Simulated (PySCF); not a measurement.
A side-by-side comparison of computed properties.

First species: C4H3F3S.
Numbering: `[CH3:1][C:2](=[C:3]=[S:4])[C:5]([F:6])([F:7])[F:8]` (hydrogens: H9, H10, H11 on C1)

Second species: C4H4FP3.
Atom-mapped SMILES: `[CH3:1][c:2]1[p:3][cH:4][p:5][c:6]([F:7])[p:8]1` (hydrogens: H9, H10, H11 on C1; H12 on C4)

Cartesian coordinates in Å at the GFN2-xTB level; atoms count from 1:
```
atom  x, y, z in Å
C1     2.2257   -0.0422   -0.0066
C2     0.7157   -0.0152    0.0142
P3    -0.0149   -1.5979    0.0687
C4    -1.7268   -1.3612    0.0479
P5    -2.7888    0.0004   -0.0013
C6    -1.6804    1.3395   -0.0421
F7    -2.3427    2.5368   -0.0810
P8     0.0408    1.5906   -0.0386
H9     2.6444    0.7835    0.5673
H10    2.5905    0.0509   -1.0310
H11    2.6041   -0.9808    0.3964
H12   -2.2664   -2.3051    0.0801
```

Levels: wB97X-D/def2-SVPD for dipole moment, HOMO energy, LUMO energy, HOMO–LUMO gap, static isotropic polarisability and electronic spatial extent ⟨r²⟩ about the centre of nuclear charge; TDDFT wB97X-D/def2-SVPD for lowest singlet excitation; TDA wB97X-D/def2-SVPD for lowest triplet excitation (Tamm–Dancoff); GFN2-xTB for rotational constant A and rotational constant C. Geometries: GFN2-xTB. Each species is one conformer at its optimised geometry, gas phase, non-relativistic unless stated; the electronic structure was computed with PySCF and density fitting.

The conformers computed, where there is a choice (atom-mapped SMILES and torsion angles):
- `[CH3:1][C:2](=[C:3]=[S:4])[C:5]([F:6])([F:7])[F:8]`: C1–C2–C5–F6 59°

| property | column X | column Y |
| --- | --- | --- |
| dipole moment | 2.31 D | 2.03 D |
| HOMO energy | -8.80 eV | -9.02 eV |
| LUMO energy | -1.06 eV | -1.10 eV |
| HOMO–LUMO gap | 7.74 eV | 7.92 eV |
| lowest singlet excitation | 2.39 eV | 3.64 eV |
| lowest triplet excitation (Tamm–Dancoff) | 2.08 eV | 2.59 eV |
| static isotropic polarisability | 74.2 au | 122.5 au |
| electronic spatial extent ⟨r²⟩ about the centre of nuclear charge | 1207 bohr² | 1494 bohr² |
| rotational constant A | 2.892 GHz | 1.801 GHz |
| rotational constant C | 0.907 GHz | 0.700 GHz |

Problem. Which column belongs to which species?

Solution. Column X is the first species and column Y the second. The first has 11 atoms and 70 electrons, the second 12 and 82.

Problem. How does each property change from the first species to the second?

Solution. dipole moment -0.28 D; HOMO energy -0.22 eV; LUMO energy -0.04 eV; HOMO–LUMO gap +0.18 eV; lowest singlet excitation +1.25 eV; lowest triplet excitation (Tamm–Dancoff) +0.51 eV; static isotropic polarisability +48.3 au; electronic spatial extent ⟨r²⟩ about the centre of nuclear charge +287 bohr²; rotational constant A -1.091 GHz; rotational constant C -0.207 GHz.

On the first: A dipole of 2.31 D is allowed in Cs, and pure rotational transitions are dipole-allowed. The vertical singlet–triplet gap S1 − T1 is 0.31 eV (TDDFT singlet less Tamm–Dancoff triplet; S1: HOMO→LUMO, weight 0.99; T1: HOMO→LUMO, weight 0.99).

On the second: The polarisability is 18.15 Å³ as a volume (1 au = 0.148185 Å³), or 1.49 au for each of the 82 electrons. The 8 singlets span 3.64 to 4.90 eV, and their oscillator strengths add up to 0.62.

Of two timed runs behind this (TDDFT wB97X-D/def2-SVPD; inputs of 11 to 12 atoms), the shorter took 40 s of wall time and the longer 41 s, on one thread of Arm Neoverse V1 (where recorded). Some hosts were shared with other jobs, which can slow a run.
